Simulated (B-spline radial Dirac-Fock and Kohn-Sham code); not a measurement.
These are calculated numbers from a radial B-spline solver; the model is Dirac-Fock (average of configuration) total-energy differences with a finite nucleus, the Breit interaction including its frequency dependence, and self-energy and vacuum-polarisation corrections. Free neutral atoms.

**Question.** Order these X-ray lines by photon energy, lowest first.
A. Ta Kβ2''
B. Lr Kβ2''
C. Ac Kα2
D. Po Kα1
E. Am Kβ1
F. Ra Kβ3

**Answer.** A (66938.9 eV), D (79284.7 eV), C (87669.7 eV), F (99418.8 eV), E (120261.0 eV), B (150984.3 eV).
